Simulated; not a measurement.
**Molecular dynamics of Tl**

Input file:

```yaml
accuracy: low
crystal:
  lattice:
    - [6.92, 0.0, 0.0]
    - [-5.19, 8.989344, 0.0]
    - [0.0, 0.0, 5.53254]
  atoms:
    - { symbol: Tl, position: [-0.03358791, 0.02756456, 0.03738985] }
    - { symbol: Tl, position: [0.15460659, 0.19909715, 0.58905379] }
    - { symbol: Tl, position: [-0.03388268, 0.37876956, -0.08998711] }
    - { symbol: Tl, position: [0.18757593, 0.63006576, 0.45275664] }
    - { symbol: Tl, position: [-0.04572168, 0.70144641, 0.05055421] }
    - { symbol: Tl, position: [0.18876243, 0.91861412, 0.51728629] }
    - { symbol: Tl, position: [0.47191681, -0.03597496, -0.01029947] }
    - { symbol: Tl, position: [0.70545107, 0.19393233, 0.45425752] }
    - { symbol: Tl, position: [0.48287259, 0.24969235, 0.02507219] }
    - { symbol: Tl, position: [0.71208039, 0.52200187, 0.59791046] }
    - { symbol: Tl, position: [0.50197981, 0.68942377, -0.08822749] }
    - { symbol: Tl, position: [0.69927541, 0.86536778, 0.46838939] }
    - { symbol: Tl, position: [0.34474555, 0.44130908, 0.24376894] }
basis:
  ecutwfc: 420.0
kpoints:
  mp_grid: { grid: [2, 1, 2] }
hamiltonian:
  xc: pbe
scf:
  occupations: { method: fermi_dirac, width: 0.05 }
  lower_state_search: "off"
md:
  timestep: 3
  n_steps: 230
  ensemble: nvt_nose_hoover
  temperature: 900.0
  initial_velocities: maxwell_boltzmann
  seed: 630168
  nose_hoover: { tau: 200.0, chain_length: 5 }
```

Command:

```bash
$ dft run input.yaml --threads 1 --pin off --max-ram 3072MiB --backend cpu --events-out ev --progress --plain --runs-dir out
```

It starts from a relaxed structure.

Output, in part (step lines):

```
md step     0: t =     0.00 fs  T =   900.0 K  F+E_penalty+E_count = -148771.34813484 eV  E_kin = 1.396008 eV  conserved = -148769.95212685 eV  (9 SCF iters)
md step     1: t =     3.00 fs  T =   899.3 K  F+E_penalty+E_count = -148771.34711889 eV  E_kin = 1.394993 eV  conserved = -148769.95212592 eV  (6 SCF iters)
md step     2: t =     6.00 fs  T =   896.4 K  F+E_penalty+E_count = -148771.34262243 eV  E_kin = 1.390501 eV  conserved = -148769.95212251 eV  (6 SCF iters)
md step     3: t =     9.00 fs  T =   891.3 K  F+E_penalty+E_count = -148771.33469945 eV  E_kin = 1.382587 eV  conserved = -148769.95211670 eV  (6 SCF iters)
md step     4: t =    12.00 fs  T =   884.1 K  F+E_penalty+E_count = -148771.32344221 eV  E_kin = 1.371347 eV  conserved = -148769.95210859 eV  (6 SCF iters)
md step     5: t =    15.00 fs  T =   874.8 K  F+E_penalty+E_count = -148771.30897921 eV  E_kin = 1.356915 eV  conserved = -148769.95209836 eV  (3 SCF iters)
md step     6: t =    18.00 fs  T =   863.5 K  F+E_penalty+E_count = -148771.29147242 eV  E_kin = 1.339457 eV  conserved = -148769.95208628 eV  (2 SCF iters)
md step     7: t =    21.00 fs  T =   850.5 K  F+E_penalty+E_count = -148771.27111386 eV  E_kin = 1.319174 eV  conserved = -148769.95207242 eV  (3 SCF iters)
[... lines left out ...]
md step   228: t =   684.00 fs  T =  1129.3 K  F+E_penalty+E_count = -148770.33573299 eV  E_kin = 1.751705 eV  conserved = -148769.95219646 eV  (2 SCF iters)
md step   229: t =   687.00 fs  T =  1134.3 K  F+E_penalty+E_count = -148770.33756350 eV  E_kin = 1.759474 eV  conserved = -148769.95219215 eV  (3 SCF iters)
md step   230: t =   690.00 fs  T =  1135.2 K  F+E_penalty+E_count = -148770.33323502 eV  E_kin = 1.760883 eV  conserved = -148769.95217106 eV  (6 SCF iters)
```

The steps, from the saved trajectory:

```json
{"time (fs)": "0.0", "T (K)": "900", "potential energy less start (eV)": "0.000", "conserved less start (meV/atom)": "0.00"}
{"time (fs)": "21.0", "T (K)": "850", "potential energy less start (eV)": "0.077", "conserved less start (meV/atom)": "0.00"}
{"time (fs)": "42.0", "T (K)": "722", "potential energy less start (eV)": "0.279", "conserved less start (meV/atom)": "0.01"}
{"time (fs)": "63.0", "T (K)": "572", "potential energy less start (eV)": "0.517", "conserved less start (meV/atom)": "0.02"}
{"time (fs)": "84.0", "T (K)": "457", "potential energy less start (eV)": "0.707", "conserved less start (meV/atom)": "0.02"}
{"time (fs)": "105.0", "T (K)": "398", "potential energy less start (eV)": "0.815", "conserved less start (meV/atom)": "0.02"}
{"time (fs)": "126.0", "T (K)": "389", "potential energy less start (eV)": "0.852", "conserved less start (meV/atom)": "0.02"}
{"time (fs)": "147.0", "T (K)": "430", "potential energy less start (eV)": "0.824", "conserved less start (meV/atom)": "0.02"}
{"time (fs)": "168.0", "T (K)": "523", "potential energy less start (eV)": "0.730", "conserved less start (meV/atom)": "0.02"}
{"time (fs)": "189.0", "T (K)": "645", "potential energy less start (eV)": "0.611", "conserved less start (meV/atom)": "0.01"}
{"time (fs)": "210.0", "T (K)": "753", "potential energy less start (eV)": "0.532", "conserved less start (meV/atom)": "0.01"}
{"time (fs)": "231.0", "T (K)": "815", "potential energy less start (eV)": "0.531", "conserved less start (meV/atom)": "0.01"}
{"time (fs)": "252.0", "T (K)": "822", "potential energy less start (eV)": "0.608", "conserved less start (meV/atom)": "0.02"}
{"time (fs)": "273.0", "T (K)": "793", "potential energy less start (eV)": "0.725", "conserved less start (meV/atom)": "0.02"}
{"time (fs)": "294.0", "T (K)": "774", "potential energy less start (eV)": "0.812", "conserved less start (meV/atom)": "0.03"}
{"time (fs)": "315.0", "T (K)": "811", "potential energy less start (eV)": "0.801", "conserved less start (meV/atom)": "0.03"}
{"time (fs)": "336.0", "T (K)": "896", "potential energy less start (eV)": "0.708", "conserved less start (meV/atom)": "0.02"}
{"time (fs)": "357.0", "T (K)": "958", "potential energy less start (eV)": "0.646", "conserved less start (meV/atom)": "0.01"}
{"time (fs)": "378.0", "T (K)": "918", "potential energy less start (eV)": "0.733", "conserved less start (meV/atom)": "0.00"}
{"time (fs)": "399.0", "T (K)": "766", "potential energy less start (eV)": "0.988", "conserved less start (meV/atom)": "0.02"}
{"time (fs)": "420.0", "T (K)": "580", "potential energy less start (eV)": "1.293", "conserved less start (meV/atom)": "0.03"}
{"time (fs)": "441.0", "T (K)": "477", "potential energy less start (eV)": "1.470", "conserved less start (meV/atom)": "0.04"}
{"time (fs)": "462.0", "T (K)": "497", "potential energy less start (eV)": "1.462", "conserved less start (meV/atom)": "0.03"}
{"time (fs)": "483.0", "T (K)": "588", "potential energy less start (eV)": "1.354", "conserved less start (meV/atom)": "0.02"}
{"time (fs)": "504.0", "T (K)": "699", "potential energy less start (eV)": "1.226", "conserved less start (meV/atom)": "0.03"}
{"time (fs)": "525.0", "T (K)": "827", "potential energy less start (eV)": "1.083", "conserved less start (meV/atom)": "0.03"}
{"time (fs)": "546.0", "T (K)": "965", "potential energy less start (eV)": "0.934", "conserved less start (meV/atom)": "0.02"}
{"time (fs)": "567.0", "T (K)": "1055", "potential energy less start (eV)": "0.863", "conserved less start (meV/atom)": "0.01"}
{"time (fs)": "588.0", "T (K)": "1035", "potential energy less start (eV)": "0.956", "conserved less start (meV/atom)": "0.01"}
{"time (fs)": "609.0", "T (K)": "922", "potential energy less start (eV)": "1.181", "conserved less start (meV/atom)": "0.03"}
{"time (fs)": "630.0", "T (K)": "833", "potential energy less start (eV)": "1.362", "conserved less start (meV/atom)": "0.05"}
{"time (fs)": "651.0", "T (K)": "899", "potential energy less start (eV)": "1.300", "conserved less start (meV/atom)": "0.04"}
{"time (fs)": "672.0", "T (K)": "1070", "potential energy less start (eV)": "1.079", "conserved less start (meV/atom)": "0.01"}
```

All steps were run. The conserved energy stayed within 0.056 meV per atom of its start (net change -0.0034 meV per atom), so the integration is sound. A run of 0.69 ps of so small a system gives no equilibrium averages. Limits of this set-up: coarse k mesh, low accuracy level.

Mean squared displacements from the first frame to the last, about the centre of mass: Tl 0.45 Å².

Last frame:

```xyz
13
Lattice="6.9200 0.0000 0.0000 -5.1900 8.9893 0.0000 0.0000 0.0000 5.5325" Properties=species:S:1:pos:R:3
Tl -0.338 0.292 -0.307
Tl -0.289 2.311 2.851
Tl -2.086 3.573 0.285
Tl -2.051 5.744 2.598
Tl -4.092 6.380 0.377
Tl -3.818 8.477 2.830
Tl 3.624 -0.789 -0.220
Tl 3.482 1.307 3.089
Tl 2.252 1.891 0.586
Tl 2.316 3.751 3.729
Tl 0.230 6.117 -1.252
Tl 0.231 8.459 2.294
Tl 0.539 4.457 1.110
```

Run time: 10 min on 1 thread of Intel(R) Xeon(R) Platinum 8559C (Emerald Rapids), on a shared host, peak memory 0.71 GiB.
